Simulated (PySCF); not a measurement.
C2H5AlFN, singlet, geometry from GFN2-xTB (such geometries of metal compounds can be far from the true shape). Base run: HF/6-31G in PySCF.

PySCF was given this input:
```python
from pyscf import gto, scf, solvent

mol = gto.Mole()
mol.atom = '''
    Al   -1.075807   -0.028832   -1.182424
    H    -1.329015   -1.250406   -2.079200
    H    -2.227025    0.595130   -0.352749
    F     0.081249    1.054930   -1.686691
    C     1.405170   -0.097168    2.416501
    C     0.615645   -0.441540    1.285086
    N    -0.019462   -0.745248    0.380274
    H     1.134322    0.905619    2.747513
    H     2.459822   -0.113051    2.141100
    H     1.227487   -0.807864    3.223631
'''
mol.basis = '6-31g'
mol.charge = 0
mol.spin = 0
mol.verbose = 4
mol.build()

mf = scf.RHF(mol)
mf.kernel()
```

The base run was repeated with changes; each row names its change, and settings that it needs were set with it.

| change | ΔE vs base (kJ/mol) | dipole (D) | HOMO-LUMO gap (eV) |
|---|---|---|---|
| base | 0.00 | 8.41 | 13.58 |
| model = IEF-PCM; solvent = acetonitrile | -72.3 | 9.56 | 14.58 |
| model = IEF-PCM; solvent = toluene; vdw_scale = 1.0 | -59.5 | 9.11 | 14.35 |
| model = IEF-PCM; solvent = chloroform | -55.1 | 9.29 | 14.44 |
| model = IEF-PCM; solvent = 2-propanol | -69.9 | 9.53 | 14.56 |
| model = IEF-PCM; solvent = toluene | -38.0 | 9.02 | 14.24 |
| model = IEF-PCM; solvent = toluene; vdw_scale = 1.1 | -46.7 | 9.07 | 14.30 |
| model = IEF-PCM; solvent = toluene; lebedev_order = 41 | -38.1 | 9.02 | 14.24 |
| model = IEF-PCM; solvent = methanol | -72.0 | 9.56 | 14.57 |
| model = COSMO; solvent = toluene | -34.0 | 8.93 | 14.17 |
| model = C-PCM; solvent = toluene | -41.5 | 9.05 | 14.27 |
| model = SS(V)PE; solvent = toluene | -37.7 | 9.01 | 14.23 |

The base is the gas phase, so ΔE is the electrostatic part of solvation at a fixed geometry, without cavity and dispersion terms.
